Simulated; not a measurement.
Reactions of BFH6OSi2 (`FBO[SiH2][SiH3]`).

Gas-phase electronic energies from the program, PBE0-D4/def2-TZVP geometries. CCSD(T)/CBS is the MP2 limit (def2-TZVPP, def2-QZVPP) plus CCSD(T) − MP2 in def2-TZVPP, frozen cores. This one scheme is used for every species, atoms too. DFT in def2-TZVPP. B3LYP here is the variant with VWN-RPA as its local correlation; programs differ in this. Open shells (•) are unrestricted, without spin–orbit coupling. Spin–orbit coupling would lower the free atoms: a little for B, F, O, Si. Elements past krypton have def2 core potentials. Bonds to Ga, Ge, Te are less sure, by a few kJ/mol each and by 10 to 20 or more in all where they break to atoms, as the def2 sets lack core-valence functions. Scalar relativity is left out up to krypton. Each species was taken in one conformer, which may not be the lowest.

```csv
reaction,CCSD(T)/CBS(def2) (kcal/mol)
`FBO[SiH2][SiH3]` + dimethyl telluride → `C[Te][SiH2][SiH3]` + `COBF`,18.7
`FBO[SiH2][SiH3]` → `OB(F)[SiH2][SiH3]`,23.5
`FBO[SiH2][SiH3]` + `[CH2]1[CH2][GaH]1` → `[SiH3][Ga]1[CH2][CH2]1` + `FBO[SiH3]`,-18.9
`FBO[SiH2][SiH3]` + `OBN[SiH3]` → `[SiH3]BN[SiH3]` + `O[SiH2]OBF`,?
`FBO[SiH2][SiH3]` + `N=C=O` → `O=C=N[SiH3]` + `FBO[SiH3]`,?
`FBO[SiH2][SiH3]` + HCl → `[SiH3][SiH2]OBCl` + H–F,?
`FBO[SiH2][SiH3]` + `O=C(O)O` → `O=C(O)O[SiH2][SiH3]` + `OBF`,-0.1
`FBO[SiH2][SiH3]` + `BC[SiH3]` → `BCBF` + `[SiH3]O[SiH2][SiH3]`,9.3
`FBO[SiH2][SiH3]` → B• + F• + 6 H• + O• + 2 Si•,939.8
`FBO[SiH2][SiH3]` + `[OH][GeH3]` → `FB[O][GeH3]` + `O[SiH2][SiH3]`,-0.7
```

(1) Fill in the missing values. (An estimate is asked.)

Largest T1 diagnostic: 0.018, for `N=C=O`.

Answers

(1) Computed: `FBO[SiH2][SiH3]` + `OBN[SiH3]` → `[SiH3]BN[SiH3]` + `O[SiH2]OBF`: +7.2 kcal/mol; `FBO[SiH2][SiH3]` + `N=C=O` → `O=C=N[SiH3]` + `FBO[SiH3]`: -21.4 kcal/mol; `FBO[SiH2][SiH3]` + HCl → `[SiH3][SiH2]OBCl` + H–F: +13.4 kcal/mol.

Wall-clock times of runs on species here (2 to 12 atoms): PBE0-D4/def2-TZVPP single point (25 runs), 0.15 to 5.5 s each on 2 to 4 threads, plus one NVIDIA H100 GPU for one of the runs; PBE0-D4/def2-TZVP vibrational analysis (18 runs), 1.2 s to 3.5 min each on 2 to 4 threads. They ran on various AMD EPYC, Arm Neoverse and Intel Xeon processors (where recorded). Some hosts and some GPUs were shared, so the times are rough. The program was a development build.
